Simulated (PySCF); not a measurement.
C3H9FSi. Atoms are numbered in the order given.

```xyz
14

C      1.7732    -1.5440     0.0010
C      1.0882    -0.3875    -0.7422
Si    -0.2126     0.5068     0.2721
C     -1.6308    -0.6126     0.7544
F     -0.8145     1.7255    -0.6439
H      2.5441    -2.0272    -0.6202
H      1.0520    -2.3255     0.2913
H      2.2679    -1.1970     0.9234
H      1.8361     0.3567    -1.0687
H      0.6053    -0.7539    -1.6660
H      0.3999     1.1357     1.4783
H     -1.2809    -1.4232     1.4146
H     -2.4142    -0.0544     1.2912
H     -2.0873    -1.0723    -0.1373
```
Charge 0, spin multiplicity 1.

Geometry optimised at B3LYP-D3(BJ)/def2-SVP. The structure was generated by enumeration; whether it is a known compound was not checked. One conformer was computed; it need not be the lowest.

All values below come from ωB97X/def2-TZVP (PySCF).

Atomic charges (e):

```csv
atom,IAO,Mulliken,Löwdin,meta-Löwdin
C1,(withheld),-0.37,-0.33,-0.32
C2,(withheld),-0.33,-0.40,-0.46
Si3,1.28,0.61,0.21,1.11
C4,-0.75,-0.51,-0.45,-0.62
F5,(withheld),-0.35,-0.03,-0.52
H6,0.14,0.13,0.12,0.11
H7,0.13,0.12,0.12,0.10
H8,0.13,0.12,0.12,0.11
H9,(withheld),0.12,0.14,0.12
H10,(withheld),0.12,0.14,0.12
H11,-0.18,-0.07,-0.04,-0.14
H12,0.16,0.13,0.13,0.13
H13,0.16,0.14,0.13,0.13
H14,0.16,0.14,0.13,0.13
```

Problem. Fill in the missing entries. (An estimate is asked for; the answer gives what the named calculation found.)

Solution. 
- C1, IAO: -0.40
- C2, IAO: -0.57
- F5, IAO: -0.55
- H9, IAO: 0.15
- H10, IAO: 0.14

Computed Mayer and Wiberg (Löwdin basis) orders of the bonds:
```json
[
 {"bond": "C1–C2", "Mayer": "0.94", "Wiberg": "1.31"},
 {"bond": "C2–Si3", "Mayer": "0.97", "Wiberg": "1.11"},
 {"bond": "Si3–C4", "Mayer": "0.98", "Wiberg": "1.20"},
 {"bond": "Si3–F5", "Mayer": "1.04", "Wiberg": "1.63"},
 {"bond": "C1–H6", "Mayer": "0.98", "Wiberg": "0.91"},
 {"bond": "C1–H7", "Mayer": "0.98", "Wiberg": "0.91"},
 {"bond": "C1–H8", "Mayer": "0.98", "Wiberg": "0.91"},
 {"bond": "C2–H9", "Mayer": "0.95", "Wiberg": "0.85"},
 {"bond": "C2–H10", "Mayer": "0.95", "Wiberg": "0.85"},
 {"bond": "Si3–H11", "Mayer": "0.96", "Wiberg": "0.90"},
 {"bond": "C4–H12", "Mayer": "0.95", "Wiberg": "0.90"},
 {"bond": "C4–H13", "Mayer": "0.96", "Wiberg": "0.90"},
 {"bond": "C4–H14", "Mayer": "0.95", "Wiberg": "0.90"}
]
```
